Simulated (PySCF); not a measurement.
Start geometry of `C[C](C)(C)[Ge]([Cl])([Cl])[Cl]` (Ge(tBu)Cl3) from GFN2-xTB (Å):
```
atom  x, y, z in Å
Ge1    0.0681   -0.0696   -1.8384
C2    -0.0181   -0.0146    0.2519
C3    -1.4979    0.1818    0.6832
C4     0.9806    1.1511    0.7097
C5     0.5408   -1.3613    0.6792
H6    -1.4982    0.2009    1.7905
H7    -1.8051    1.1311    0.3507
H8    -2.0238   -0.5983    0.3204
H9     0.4964    2.1133    0.4117
H10    1.8927    1.0090    0.3916
H11    0.8749    1.1703    1.8356
H12    1.5811   -1.4840    0.3633
H13   -0.1572   -2.1267    0.3171
H14    0.5187   -1.3763    1.8204
Cl15   1.9837   -0.0820   -2.6736
Cl16  -0.9356    1.8024   -2.6553
Cl17  -1.0297   -1.6478   -2.6976
```

Problem. What comes out of this run: PBE0-D3(BJ)/def2-SVP geometry optimisation, gas phase (PySCF)?

Solution. 
```
atom  x, y, z in Å
Ge1    0.0816    0.0321   -1.7480
C2    -0.0137   -0.0034    0.2142
C3    -1.4842    0.1199    0.6061
C4     0.8028    1.1787    0.7313
C5     0.5773   -1.3341    0.6744
H6    -1.5725    0.1044    1.7057
H7    -1.9244    1.0620    0.2458
H8    -2.0837   -0.7139    0.2093
H9     0.3999    2.1393    0.3751
H10    1.8568    1.1121    0.4219
H11    0.7739    1.1896    1.8340
H12    1.6267   -1.4447    0.3604
H13    0.0090   -2.1907    0.2813
H14    0.5488   -1.3867    1.7760
Cl15   2.1198    0.0059   -2.4329
Cl16  -0.8416    1.7927   -2.5685
Cl17  -0.9050   -1.6638   -2.6259
```

The energy falls by 109.4 kJ/mol over 9 energy and gradient evaluations, the largest force component goes from 0.1634 to 1.6e-04 Eh/bohr, and the atoms move by 0.090 Å rms after alignment. The bond that changes most is Ge1–C2 (ends: germanium bonded to C and 3 Cl; carbon bonded to 3 C and Ge), which shortens by 0.128 Å. Bonds longer at the end by more than 0.005 Å: 7 of 16; shorter: 7. Among the angles that change most is H9–C4–H10, from 116.3° to 108.2°. Rotational constants go from 954.4, 748.9, 740.1 to 952.4, 787.8, 787.1 MHz. The orientation of the end geometry is arbitrary; only internal coordinates are fixed.

The run used 187 basis functions and 57 SCF cycles in all.

No PBE0-D3(BJ)/def2-SVP frequencies stand behind this structure, so it isn't proved a minimum.

Timing: the PBE0-D3(BJ)/def2-SVP geometry optimisation behind this (17 atoms in its input) took 2.8 min of wall time on 2 threads of AMD EPYC 7R43, with a peak memory of 0.95 GiB. The host was shared with other jobs, which can slow a run.
